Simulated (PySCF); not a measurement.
A series of related molecules.

All values: PBE0/pcSseg-1 (PySCF) at GFN2-xTB geometries, gas phase, one conformer each.

**Question.** Rank by HOMO–LUMO gap, highest first.
A. `C=C(C)[C@@H]1C[SiH2][C@H]1S[SiH3]`
B. `C=C(C)[C@@H]1C[SiH2][C@@H]1C[SiH3]`
C. `C=C(C)[C@@H]1C[SiH2][C@@H]1C(C)=O`
D. `C=C(C)[C@@H]1C[SiH2][C@@H]1OC`

**Answer.** B (7.08 eV), D (6.86 eV), C (6.53 eV), A (6.34 eV).

**Question.** Rank by HOMO energy, highest first.
A. `C=C(C)[C@@H]1C[SiH2][C@H]1S[SiH3]`
B. `C=C(C)[C@@H]1C[SiH2][C@H]1C#CC`
C. `C=C(C)[C@@H]1C[SiH2][C@H]1O[SiH3]`
D. `C=C(C)[C@@H]1C[SiH2][C@H]1C#N`
E. `C1[C@H]([C@@H](CF)[SiH2]1)C(=C)C`

**Answer.** B (-6.47 eV), A (-6.60 eV), C (-6.91 eV), E (-7.11 eV), D (-7.42 eV).

**Question.** Rank by the highest Hirshfeld charge on any atom, highest value first.
A. `[H]/N=C/[C@H]1[SiH2]C[C@H]1C(=C)C`
B. `C(C)(=C)[C@@H]1C[SiH2][C@H]1C#N`
C. `C=C(C)[C@@H]1C[SiH2][C@H]1C#CC`

**Answer.** B (+0.374 e), C (+0.356 e), A (+0.345 e).

All values together:

| SMILES | formula | μ (D) | HOMO (eV) | LUMO (eV) | lowest IAO charge (e) | highest IAO charge (e) | lowest Hirshfeld charge (e) | highest Hirshfeld charge (e) |
| --- | --- | --- | --- | --- | --- | --- | --- | --- |
| C=C(C)[C@@H]1C[SiH2][C@H]1CC#N | C8H13NSi | 4.20 | -7.36 | -0.27 | -0.541 (C) | +0.728 (Si) | -0.238 (N) | +0.350 (Si) |
| C=C[C@@H]1[SiH2]C[C@H]1C(=C)C | C8H14Si | 0.59 | -6.59 | -0.01 | -0.544 (C) | +0.735 (Si) | -0.166 (C) | +0.348 (Si) |
| C=C(C)[C@@H]1C[SiH2][C@@H]1C[SiH3] | C7H16Si2 | 0.94 | -7.01 | 0.07 | -0.541 (C) | +0.710 (Si) | -0.164 (C) | +0.336 (Si) |
| C=C(C)[C@@H]1C[SiH2][C@H]1C#CC | C9H14Si | 0.59 | -6.47 | -0.07 | -0.541 (C) | +0.752 (Si) | -0.164 (C) | +0.356 (Si) |
| [H]/N=C/[C@H]1[SiH2]C[C@H]1C(=C)C | C7H13NSi | 1.33 | -7.01 | -0.05 | -0.543 (C) | +0.737 (Si) | -0.233 (N) | +0.345 (Si) |
| C=C(C)[C@@H]1C[SiH2][C@H]1S[SiH3] | C6H14SSi2 | 1.73 | -6.60 | -0.26 | -0.534 (C) | +0.745 (Si) | -0.161 (C) | +0.348 (Si) |
| C=C(C)[C@@H]1C[SiH2][C@@H]1CF | C7H13FSi | 1.96 | -7.11 | 0.02 | -0.541 (C) | +0.728 (Si) | -0.166 (C) | +0.345 (Si) |
| C=C(C)[C@@H]1C[SiH2][C@@H]1C(C)=O | C8H14OSi | 2.10 | -6.97 | -0.44 | -0.538 (C) | +0.757 (Si) | -0.222 (O) | +0.352 (Si) |
| C=C(C)[C@@H]1C[SiH2][C@@H]1OC | C7H14OSi | 0.91 | -6.68 | 0.18 | -0.541 (C) | +0.727 (Si) | -0.163 (C) | +0.342 (Si) |
| C=C(C)[C@@H]1C[SiH2][C@H]1O[SiH3] | C6H14OSi2 | 0.97 | -6.91 | -0.13 | -0.639 (O) | +0.875 (Si) | -0.227 (O) | +0.375 (Si) |
| C=C(C)[C@@H]1C[SiH2][C@H]1C#N | C7H11NSi | 4.75 | -7.42 | -0.46 | -0.548 (C) | +0.765 (Si) | -0.251 (N) | +0.374 (Si) |

Conformers: `[CH2:1]=[C:2]([CH3:3])[C@@H:4]1[CH2:5][SiH2:6][C@H:7]1[CH2:8][C:9]#[N:10]` with C1–C2–C4–C5 -142°, Si6–C7–C8–C9 -74°, C2–C4–C5–Si6 -137°, C4–C5–Si6–C7 12°, C5–Si6–C7–C8 -130°, C2–C4–C7–Si6 140°; `[CH2:1]=[CH:2][C@@H:3]1[SiH2:4][CH2:5][C@H:6]1[C:7](=[CH2:8])[CH3:9]` with C1–C2–C3–Si4 -116°, C5–C6–C7–C8 51°; `[CH2:1]=[C:2]([CH3:3])[C@@H:4]1[CH2:5][SiH2:6][C@@H:7]1[CH2:8][SiH3:9]` with C1–C2–C4–C5 -139°, Si6–C7–C8–Si9 180°, C2–C4–C5–Si6 -108°, C4–C5–Si6–C7 -11°, C5–Si6–C7–C8 137°, C2–C4–C7–Si6 108°; `[CH2:1]=[C:2]([CH3:3])[C@@H:4]1[CH2:5][SiH2:6][C@H:7]1[C:8]#[C:9][CH3:10]` with C1–C2–C4–C5 48°, C2–C4–C5–Si6 -130°, C4–C5–Si6–C7 7°, C5–Si6–C7–C8 -125°, C2–C4–C7–Si6 132°; `[H]/[N:9]=[CH:8]/[C@@H:7]1[C@H:4]([C:2](=[CH2:1])[CH3:3])[CH2:5][SiH2:6]1` with C1–C2–C4–C5 -128°, Si6–C7–C8–N9 34°, C2–C4–C5–Si6 -108°, C4–C5–Si6–C7 -11°, C5–Si6–C7–C8 135°, C2–C4–C7–Si6 107°; `[CH2:1]=[C:2]([CH3:3])[C@@H:4]1[CH2:5][SiH2:6][C@H:7]1[S:8][SiH3:9]` with C1–C2–C4–C5 67°, Si6–C7–S8–Si9 -169°, C2–C4–C5–Si6 -141°, C4–C5–Si6–C7 14°, C5–Si6–C7–S8 -133°, C2–C4–C7–Si6 140°; `[CH2:1]=[C:2]([CH3:3])[C@@H:4]1[CH2:5][SiH2:6][C@@H:7]1[CH2:8][F:9]` with C1–C2–C4–C5 -167°, Si6–C7–C8–F9 71°, C2–C4–C5–Si6 -143°, C4–C5–Si6–C7 15°, C5–Si6–C7–C8 101°, C2–C4–C7–Si6 146°; `[CH2:1]=[C:2]([CH3:3])[C@@H:4]1[CH2:5][SiH2:6][C@@H:7]1[C:8]([CH3:9])=[O:10]` with C1–C2–C4–C5 -170°, Si6–C7–C8–C9 133°, C2–C4–C5–Si6 -142°, C4–C5–Si6–C7 14°, C5–Si6–C7–C8 100°, C2–C4–C7–Si6 145°; `[CH2:1]=[C:2]([CH3:3])[C@@H:4]1[CH2:5][SiH2:6][C@@H:7]1[O:8][CH3:9]` with C1–C2–C4–C5 -124°, Si6–C7–O8–C9 178°, C2–C4–C5–Si6 -107°, C4–C5–Si6–C7 -11°, C5–Si6–C7–O8 134°, C2–C4–C7–Si6 106°; `[CH2:1]=[C:2]([CH3:3])[C@@H:4]1[CH2:5][SiH2:6][C@H:7]1[O:8][SiH3:9]` with C1–C2–C4–C5 58°, Si6–C7–O8–Si9 179°, C2–C4–C5–Si6 -133°, C4–C5–Si6–C7 8°, C5–Si6–C7–O8 -125°, C2–C4–C7–Si6 133°; `[CH2:1]=[C:2]([CH3:3])[C@@H:4]1[CH2:5][SiH2:6][C@H:7]1[C:8]#[N:9]` with C1–C2–C4–C5 -138°.

Time and hardware: 11 timed runs behind this (PBE0/pcSseg-1 NMR shielding; inputs of 20 to 25 atoms) took 2.1 to 3.7 min of wall time each (median 2.7 min), on one thread of Intel Xeon at 2.5 GHz. The hosts were shared, so the times are rough.
